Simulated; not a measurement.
Gas-phase electronic energies from the program, PBE0-D4/def2-TZVP geometries. CBS: MP2 limit from def2 TZ/QZ plus the TZ coupled-cluster correction, frozen cores. This one scheme is used for every species. DFT in def2-TZVPP. HSE06 is defined as in plane-wave codes. For Sc outer-core shells are correlated without core-valence functions, which leaves a few kJ/mol of doubt a bond. Scalar relativity is left out up to krypton. One conformer a species, not always the lowest.

`C[N](C)[Sc]([NH2])[N](C)C` + NH₃ → `C[N](C)[Sc]([NH2])[NH2]` + `CNC`  (ligand exchange at the Sc–N bond)

Problem. Is it downhill or uphill in electronic energy at CCSD(T)/CBS, and by how much? (Estimate.)

Solution. Computed: Uphill: ΔE = +3.4 kJ/mol.

Problem. What do these levels give: PBE-D4, BLYP-D4, r2SCAN0-D4, HSE06-D4, CAM-B3LYP-D4, ωB97M-V, B2PLYP, BLYP, r2SCANh, SCS-MP2/def2-QZVPP, HF/CBS(def2), CCSD/CBS(def2)? (An estimate is asked.)

Solution. The program gave: PBE-D4 4.7, BLYP-D4 4.5, r2SCAN0-D4 -0.9, HSE06-D4 1.2, CAM-B3LYP-D4 -3.0, ωB97M-V -3.1, B2PLYP -3.0, BLYP -7.1, r2SCANh -1.7, SCS-MP2/def2-QZVPP 0.4, HF/CBS(def2) -20.4, CCSD/CBS(def2) -1.3 kJ/mol.

Largest T1 diagnostic among the species: 0.014.

The D4 term adds +9.5 kJ/mol with B3LYP and +5.8 kJ/mol with PBE0; it sums over pairs of atoms, weighted by their polarisabilities, and B3LYP, whose exchange is more repulsive, gets the larger term. In def2-TZVPP, CCSD(T) changes the Hartree–Fock value by +23.8 kJ/mol (the triples alone add +4.7 kJ/mol) and MP2 changes it by +25.8 kJ/mol. From PBE to PBE0 (25 % exact exchange), in def2-TZVPP and without D4, ΔE moves by −3.2 kJ/mol.

B3LYP here is the variant with VWN-RPA as its local correlation; programs differ in this.

Wall times of runs on species here (4 to 22 atoms): BLYP-D4/def2-TZVPP single point (4 runs), 0.46 to 18 s each on 2 to 4 threads, plus one NVIDIA H100 GPU for 2 of the runs; PBE0-D4/def2-TZVP vibrational analysis (3 runs), 7.5 s to 4.5 min each on 2 threads, plus one NVIDIA H100 GPU for one of the runs. The processor was AMD EPYC 7R13 (where recorded). Some hosts and some GPUs were shared, and the program was a development build.
